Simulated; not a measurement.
Starting geometry of a relaxation: GeCF2, start arrangement: trans-bent.

```xyz
4

Ge     0.0957     0.0000    -0.9250
C      0.0957     0.0000     1.0350
F     -1.4442     0.0000    -1.8100
F      1.2528     0.0000     1.7000
```
Charge 0, spin multiplicity 1.

Q: Where does a relaxation with B3LYP (VWN5)-D3(BJ)/def2-TZVP, restricted take it?

A: After 8 energy evaluations the energy has fallen by 7.49 kcal/mol and the network of the start is kept, and the end is a trans-bent chain F–Ge–C–F. The end point (Cs): minimum.

Final geometry:
Distances (Å): Ge1–C2 1.862, Ge1–F3 1.764, C2–F4 1.279; angles (°): C2–Ge1–F3 106.2, Ge1–C2–F4 145.0.

The multiplicity was held at 1; other spin states were not compared, and one may lie lower. Bonds are judged by distance (1.2 times the sum of covalent radii, 1.32 for bridging hydrogen, 1.5 where pieces are held stiffly; atoms across a flat four-ring of two O, N, S or halogen bridges, and doubly bridged s-block atoms, are not joined).
